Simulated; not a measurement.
All-electron atom: Po2+ in [Hg] 6p1 6d1 (not the ground configuration).

All-electron calculation, Dirac Kohn-Sham, LDA (Slater exchange, Perdew-Wang correlation), spin-unpolarised, spherical densities, finite nucleus; open shells fill j = l - 1/2 first; Fermi nuclear charge, rms radius 5.5628 fm. Program: a radial shooting solver on a logarithmic mesh with Libxc functionals.

Energy parts (hartree):
part                       energy
total                 -22227.2532
kinetic                26073.3419
electron-nucleus      -56368.1139
Hartree                 8461.9684
exchange-correlation    -394.4496

Orbitals (lengths in bohr, moments of r in powers of bohr; <r^-3> diverges for s and p1/2):
| orbital | occ. | eigenvalue (hartree) | <r^-3> | <r^4> | <1/r> |
|---|---|---|---|---|---|
| 1s1/2 | 2 | -3417.116 | - | 3.146e-07 | 105.0 |
| 2s1/2 | 2 | -616.9078 | - | 0.00004459 | 26.09 |
| 2p1/2 | 2 | -593.5231 | - | 0.00002608 | 26.07 |
| 2p3/2 | 4 | -503.3572 | 25460 | 0.00004329 | 20.52 |
| 3s1/2 | 2 | -150.2757 | - | 0.001604 | 9.560 |
| 3p1/2 | 2 | -139.5930 | - | 0.001381 | 9.479 |
| 3p3/2 | 4 | -119.3400 | 6070 | 0.002003 | 8.022 |
| 3d3/2 | 4 | -101.7011 | 1069 | 0.001302 | 7.926 |
| 3d5/2 | 6 | -97.42005 | 863.3 | 0.001453 | 7.607 |
| 4s1/2 | 2 | -35.50429 | - | 0.03459 | 4.073 |
| 4p1/2 | 2 | -30.82469 | - | 0.03613 | 3.967 |
| 4p3/2 | 4 | -25.79045 | 1516 | 0.05145 | 3.460 |
| 4d3/2 | 4 | -18.14325 | 244.3 | 0.05802 | 3.269 |
| 4d5/2 | 6 | -17.20352 | 192.4 | 0.06434 | 3.157 |
| 4f5/2 | 6 | -7.24574 | 43.56 | 0.08913 | 2.837 |
| 5s1/2 | 2 | -7.06550 | - | 0.7699 | 1.723 |
| 4f7/2 | 8 | -7.02585 | 41.18 | 0.09417 | 2.794 |
| 5p1/2 | 2 | -5.40892 | - | 1.008 | 1.605 |
| 5p3/2 | 4 | -4.40137 | 299.6 | 1.497 | 1.418 |
| 5d3/2 | 4 | -2.05824 | 34.27 | 3.676 | 1.150 |
| 5d5/2 | 6 | -1.92950 | 26.37 | 4.212 | 1.108 |
| 6s1/2 | 2 | -1.33008 | - | 26.59 | 0.6638 |
| 6p1/2 | 1 | -0.94132 | - | 49.45 | 0.5675 |
| 6p3/2 | 0 | -0.81518 | 37.17 | 74.25 | 0.5057 |
| 6d3/2 | 1 | -0.40244 | 2.659 | 368.8 | 0.3364 |
| 6d5/2 | 0 | -0.39236 | 2.109 | 404.1 | 0.3281 |

The highest occupied level is 6d3/2 at -10.951 eV. The configuration is held as typed, so some empty levels lie below it. The electron density at the nucleus is 3.203e+06 e/bohr^3. Summed over all electrons, <r^2> = 59.71 bohr^2, which gives a Langevin (diamagnetic) susceptibility term of -47.3 x 10^-6 cm^3/mol.

Cost: the run behind this took 0.2 s (wall time) on one thread (processor not recorded).
